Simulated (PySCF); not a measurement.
# Ionisation energy of At²⁺ by level of theory

At²⁺ [Xe] 4f14 5d10 6s2 6p3 (4S) → At³⁺ [Xe] 4f14 5d10 6s2 6p2 (3P), as a difference of total energies. All numbers are calculated (PySCF 2.14, a scalar-relativistic core potential, in aug-cc-pwCVDZ-PP with ECP60MDF (6s5p4d1f, 48 functions)). Correlated levels: valence: 5s2 5p6 5d10 frozen; valence and next inner shell: nothing frozen outside the core potential. The calculations carry no spin-orbit coupling.

```
                                method  ionisation energy (eV)  difference from reference (eV)
                                   UHF                  28.194                          +1.614
                                   LDA                  28.814                          +2.234
                                   PBE                  28.594                          +2.014
                                  PBE0                  28.707                          +2.127
                                r2SCAN                  28.837                          +2.257
                                PBEsol                  28.655                          +2.075
                                  BP86                  28.700                          +2.120
                                  MN15                  28.790                          +2.210
                                 HSE06                  28.667                          +2.087
                         MP2 (valence)                  28.464                          +1.884
                     SCS-MP2 (valence)                  28.371                          +1.791
    MP2 (valence and next inner shell)                  28.679                          +2.099
SCS-MP2 (valence and next inner shell)                  28.516                          +1.936
```

Reference: 26.58 ± 0.05 eV (semi-empirical (NIST evaluation); NIST Atomic Spectra Database, ionization energies).

Spin-orbit coupling is strong in these open shells (close to jj coupling). The scalar numbers leave it out and a first-order estimate fails, so it can dominate the gap to the real levels.

Errors of the correlated levels include the incompleteness of this basis and the frozen core.
